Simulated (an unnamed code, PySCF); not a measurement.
C4H8BN, SMILES CB1C=N[C@H]1C.

The structure is a stationary point at PBE0-D3(BJ)/def2-SVP. The structure was generated by enumeration; whether it is a known compound was not checked.

Vertical ionisation energy (IE) and electron affinity (EA) in eV. Rows of orbital energies are one-electron estimates. Where ΔSCF, EOM or ADC give a negative EA the extra electron is unbound and the value depends on the basis.

```
level                                                                        IE          EA
-------------------------------------------------------------------  ----------  ----------
−ε(HOMO), −ε(LUMO), M06-2X/def2-TZVP (PySCF)                               8.12        0.12
−ε(HOMO), −ε(LUMO), PBE/def2-TZVP (PySCF)                            (withheld)  (withheld)
ΔSCF, PBE0/def2-SVPD (unnamed code), final states of multiplicity 2 and 2        8.93       -0.58
ΔSCF, PBE/def2-SVPD (unnamed code), final states of multiplicity 2 and 2         8.76       -0.49
```

Task: Fill in the missing entries. (An estimate is asked for; the answer gives what the named calculation found.)

Result: 
- −ε(HOMO), −ε(LUMO), PBE/def2-TZVP (PySCF), IE: 5.57
- −ε(HOMO), −ε(LUMO), PBE/def2-TZVP (PySCF), EA: 2.24

Task: What vertical singlet–triplet gap does ΔSCF give with PBE0/def2-SVPD (unnamed code) and with PBE/def2-SVPD (unnamed code)? (The exact figures need the calculation; the answer reports its results.)

Result: 2.94 and 2.89 eV (triplet above singlet where positive).
